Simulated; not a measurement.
`O=C([SiH3])O[SiH2]F` + `C#C[SiH2]CC` → `C#C[SiH2]C[SiH3]` + `CC(=O)O[SiH2]F`  (redistribution)

Computed with an electronic-structure code on PBE0-D4/def2-TZVP structures; ΔE is electronic, products minus reactants. CCSD(T)/CBS adds triple-zeta CCSD(T) − MP2 to the extrapolated MP2 energy (def2 sets, frozen cores). DFT in def2-TZVPP. One conformer a species, not always the lowest.

```json
{"level": "ωB97X-V", "ΔE (kcal/mol)": "-14.4"}
{"level": "B2PLYP", "ΔE (kcal/mol)": "-13.7"}
{"level": "PBE0", "ΔE (kcal/mol)": "-14.9"}
{"level": "SCS-MP2/def2-QZVPP", "ΔE (kcal/mol)": "-14.0"}
```

What does CCSD(T)/CBS give? (Best estimate.)

Computed: -14.2 kcal/mol. The listed levels differ from it by -0.2, 0.5, -0.7, 0.2 kcal/mol.

Largest T1 diagnostic among the species: 0.015.

In def2-TZVPP, CCSD(T) changes the Hartree–Fock value by +1.5 kcal/mol (the triples alone add +0.3 kcal/mol) and MP2 changes it by +0.9 kcal/mol. From PBE to PBE0 (25 % exact exchange), in def2-TZVPP and without D4, ΔE moves by −1.7 kcal/mol.

CCSD(T)/CBS has its own doubt, a few kJ/mol and more with outer-core shells, so smaller differences from it don't rank the levels.

Wall-clock times of runs on species here (11 to 13 atoms): PBE0-D4/def2-TZVPP single point (4 runs), 3.1 to 5.5 s each; PBE0-D4/def2-TZVP vibrational analysis, 4.9 min. They ran on 4 threads of various AMD EPYC and Arm Neoverse processors. The hosts were shared, so the times are rough. The program was a development build.
